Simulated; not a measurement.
Reaction R1 → P1 + P2, each structure at its B3LYP-D3(BJ)/def2-SVP stationary point, reached from a drawn start (curvature not checked).
R1, H12Si5 (SMILES [SiH3][Si]([SiH3])([SiH3])[SiH3]) (charge 0, multiplicity 1):
```xyz
17

Si    -1.54104     0.08340     1.77154
Si     0.00000     0.00000     0.00001
Si     0.34239    -2.23581    -0.63557
Si     2.03976     0.93876     0.69150
Si    -0.84113     1.21365    -1.82745
H     -2.84425    -0.50988     1.34864
H     -1.02156    -0.68376     2.94236
H     -1.77038     1.49866     2.18824
H      0.87738    -3.02209     0.51540
H      1.32019    -2.30699    -1.76164
H     -0.94532    -2.84818    -1.07830
H      3.03155     0.89374    -0.42363
H      2.58872     0.17862     1.85340
H      1.83995     2.36106     1.09933
H      0.12691     1.17088    -2.96334
H     -2.13859     0.62971    -2.27998
H     -1.06467     2.63823    -1.44039
```
P1, SiH2 (SMILES [SiH2]) (charge 0, multiplicity 1, Z-matrix in Å and degrees):
```
Si
H 1 1.5341
H 1 1.5341 2 91.41
```
P2, H10Si4 (SMILES [SiH3][SiH]([SiH3])[SiH3]) (charge 0, multiplicity 1, Z-matrix in Å and degrees):
```
Si
H 1 1.4963
Si 1 2.3513 2 109.59
H 3 1.4929 1 110.80 2 60.52
H 3 1.4929 4 108.91 1 122.11
H 3 1.4932 4 108.69 5 118.25
Si 1 2.3513 2 109.59 3 120.00
H 7 1.4929 1 110.80 2 -60.52
H 7 1.4929 8 108.91 1 -122.11
H 7 1.4932 8 108.69 9 -118.25
Si 1 2.3513 2 109.59 7 120.00
H 11 1.4929 1 110.79 2 60.50
H 11 1.4929 12 108.91 1 122.10
H 11 1.4932 12 108.69 13 118.25
```

P less R. No zero-point or thermal terms.

Cores are frozen in the correlated methods. CBS(a, b) extrapolates the correlation energy as X⁻³ and adds the Hartree–Fock energy of set b.

The values were computed with an electronic-structure code (Gaussian orbitals). All values are computed, each at the level named.

**Question.** Give the reaction energy at the level SCS-MP2/cc-pV(Q+d)Z.

**Answer.** 2.67 eV

**Question.** Estimate the reaction energy that wB97X-V/def2-TZVPP returns for this input.

**Answer.** 2.75 eV

**Question.** Give the reaction energy at the level MP2/CBS(cc-pV(T+d)Z, cc-pV(Q+d)Z).

**Answer.** 2.87 eV

The program is a code for electronic structure.
